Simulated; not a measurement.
A nudged elastic band was laid between two geometries of C2H6BrGeN (11 atoms, charge 0, multiplicity 1).

The calculation used RKS revPBE-D4/def2-SVP.

| Item | Value |
| --- | --- |
| movable images | 7 |
| climbing image | yes |
| spring | 5.0 eV/Å² |
| optimiser | quadratic models (default) |
| start path | IDPP |
| force threshold | 0.03 eV/Å |
| iteration limit | 57 |
| end points | relaxed |

First end point:

```xyz
11
Properties=species:S:1:pos:R:3
C -1.016 0.397 -1.205
C 0.237 0.049 -0.430
N 0.221 -1.266 0.287
Ge 0.425 0.164 1.509
Br 2.590 0.492 2.317
H -1.019 1.464 -1.507
H -1.930 0.189 -0.615
H -1.070 -0.225 -2.126
H 1.179 0.324 -0.949
H 1.056 -1.836 0.090
H -0.608 0.190 2.650
```

Last end point:

```xyz
11
Properties=species:S:1:pos:R:3
C -1.022 0.711 -1.043
C 0.237 0.293 -0.314
N 0.518 -1.177 -0.280
Ge 0.290 -0.495 1.470
Br 2.261 -0.170 2.678
H -0.867 0.616 -2.142
H -1.284 1.766 -0.821
H -1.880 0.064 -0.776
H 1.104 0.965 -0.490
H 1.479 -1.405 -0.571
H -0.772 -1.226 2.312
```

**Question.** Which bonds break or form, and what moves?

**Answer.** No bond is made or broken. The dihedral H7–C1–C2–Ge4 goes from -31 to 90°. The two ends are copies of one structure, up to a mirror image or an exchange of like atoms.

**Question.** What energy profile does the band end with?

**Answer.** The forces met the threshold. The highest image is number 4 of 0 to 8, 0.118 eV above the ends, which have the same energy within 2 meV. A vibrational analysis at the climbing image gives one clearly imaginary mode, 218i cm⁻¹: a first-order saddle point.

```json
{"image": "0", "path coordinate (Å)": "0.00", "energy (eV)": "0.000", "dihedral H7–C1–C2–Ge4 (°)": "-31"}
{"image": "1", "path coordinate (Å)": "0.43", "energy (eV)": "0.017", "dihedral H7–C1–C2–Ge4 (°)": "-17"}
{"image": "2", "path coordinate (Å)": "0.85", "energy (eV)": "0.059", "dihedral H7–C1–C2–Ge4 (°)": "-1"}
{"image": "3", "path coordinate (Å)": "1.28", "energy (eV)": "0.101", "dihedral H7–C1–C2–Ge4 (°)": "14"}
{"image": "4", "path coordinate (Å)": "1.70", "energy (eV)": "0.118", "dihedral H7–C1–C2–Ge4 (°)": "29"}
{"image": "5", "path coordinate (Å)": "2.13", "energy (eV)": "0.101", "dihedral H7–C1–C2–Ge4 (°)": "45"}
{"image": "6", "path coordinate (Å)": "2.56", "energy (eV)": "0.059", "dihedral H7–C1–C2–Ge4 (°)": "60"}
{"image": "7", "path coordinate (Å)": "2.98", "energy (eV)": "0.017", "dihedral H7–C1–C2–Ge4 (°)": "75"}
{"image": "8", "path coordinate (Å)": "3.41", "energy (eV)": "0.000", "dihedral H7–C1–C2–Ge4 (°)": "90"}
```

**Question.** What is the geometry of the highest image?

**Answer.** 
```xyz
11
Properties=species:S:1:pos:R:3:forces:R:3
C -1.022 0.626 -1.118 0.01 -0.01 0.01
C 0.240 0.240 -0.347 -0.01 0.01 0.01
N 0.461 -1.230 -0.127 0.00 0.00 0.00
Ge 0.325 -0.327 1.520 0.00 0.00 -0.01
Br 2.332 0.079 2.641 0.00 0.00 0.00
H -0.797 1.370 -1.909 0.00 0.00 0.00
H -1.817 1.056 -0.477 0.00 0.00 0.00
H -1.436 -0.285 -1.597 0.00 0.00 0.00
H 1.138 0.835 -0.611 0.00 0.00 -0.01
H 1.394 -1.545 -0.430 0.00 0.00 0.00
H -0.752 -0.875 2.475 0.00 0.00 0.00
```

**Question.** What are the harmonic wavenumbers there?

**Answer.** 218i, 87, 109, 212, 296, 374, 455, 531, 551, 661, 687, 852, 912, 998, 1026, 1074, 1147, 1302, 1344, 1406, 1421, 2101, 2970, 3007, 3057, 3067, 3422 cm⁻¹.

The band took 4 iterations and about 4 core-minutes.

The run took 120 s on 2 threads of Arm Neoverse V1 (shared host), peak memory 0.2 GiB.
